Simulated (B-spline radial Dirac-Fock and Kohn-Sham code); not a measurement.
Cm⁴¹⁺: eigenvalues, ΔSCF and the reference

System: Cm⁴¹⁺ in the configuration 1s2 2s2 2p6 3s2 3p6 3d10 4s2 4p6 4d10 4f9.

The density-functional columns are spherical, spin-unpolarised Dirac-Kohn-Sham results without Breit or QED terms: −ε is minus the orbital energy of the initial state and ΔSCF the difference of two total energies. The reference in the last column comes from multi-electron Dirac-Fock with separately optimised hole states, Breit and Lamb-shift corrections added in first order. All numbers are from a radial B-spline solver, in eV; a selection of levels is shown. For the 1s level of heavy atoms much of the gap between ΔSCF and the reference is the Breit and QED part, -855.7 eV here; for other levels the error of the functional can be larger.

```tsv
level	LDA −ε	LDA ΔSCF	Dirac-Fock
K	129875.6	130727.5	129869.8
L1	25946.5	26130.5	26153.2
L2	25152.0	25387.8	25277.0
L3	20414.0	20597.1	20591.0
M1	7792.8	7862.7	7930.1
M2	7424.6	7499.4	7535.1
M3	6312.7	6378.3	6425.1
M4	5727.5	5803.6	5815.2
M5	5506.7	5579.8	5597.9
N1	3087.1	3124.7	3163.7
N2	2917.9	2955.8	2982.3
N3	2597.4	2632.1	2661.4
N4	2328.8	2364.3	2375.1
N5	2267.9	2302.6	2314.7
N6,7	1914.2	1951.4	1950.0
```

Values without a named source are computed, but for edge energies of neutral atoms, which are taken from tables.
